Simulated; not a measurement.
All-electron atom: Cm47+ in [Kr] 4d10 4f3 (the NIST ground configuration). All-electron calculation, scalar-relativistic Kohn-Sham, LB94 model potential, spin-polarised, spherical densities, finite nucleus; open shells are filled with parallel spins first (spin-orbit coupling, left out, can overturn this in heavy ions); Fermi nuclear charge, rms radius 5.8153 fm. Program: a radial shooting solver on a logarithmic mesh with Libxc functionals.

Unscreened Slater integrals over Kohn-Sham orbitals (eV). They are taken over the spin-up orbitals.

| integral | value |
|---|---|
| F0(4f,4f) | 87.029 |
| F2(4f,4f) | 46.666 |
| F4(4f,4f) | 30.602 |
| F6(4f,4f) | 22.440 |
| F0(4f,4d) | 82.413 |
| F2(4f,4d) | 40.960 |
| F4(4f,4d) | 26.559 |
| G1(4f,4d) | 41.305 |
| G3(4f,4d) | 28.720 |
| G5(4f,4d) | 21.169 |
| F0(4f,4p) | 82.605 |
| F2(4f,4p) | 41.597 |
| G2(4f,4p) | 32.590 |
| G4(4f,4p) | 24.029 |
| F0(4f,4s) | 85.580 |
| G3(4f,4s) | 30.360 |
| F0(4d,4d) | 79.899 |
| F2(4d,4d) | 40.670 |
| F4(4d,4d) | 27.670 |
| F0(4d,4p) | 79.977 |
| F2(4d,4p) | 40.927 |
| G1(4d,4p) | 51.032 |
| G3(4d,4p) | 32.635 |
| F0(4d,4s) | 82.407 |
| G2(4d,4s) | 41.026 |
| F0(4p,4p) | 80.279 |
| F2(4p,4p) | 41.752 |
| F0(4p,4s) | 82.670 |
| G1(4p,4s) | 55.151 |
| F0(4s,4s) | 85.412 |

Derived for the open shells (J is the average intra-shell exchange parameter used in DFT+U). 4f: F4/F2 = 0.656, F6/F2 = 0.481, J = (286 F2 + 195 F4 + 250 F6)/6435 = 3.873 eV.

The calculation behind this took 0.19 s (wall time) on one thread (processor not recorded).
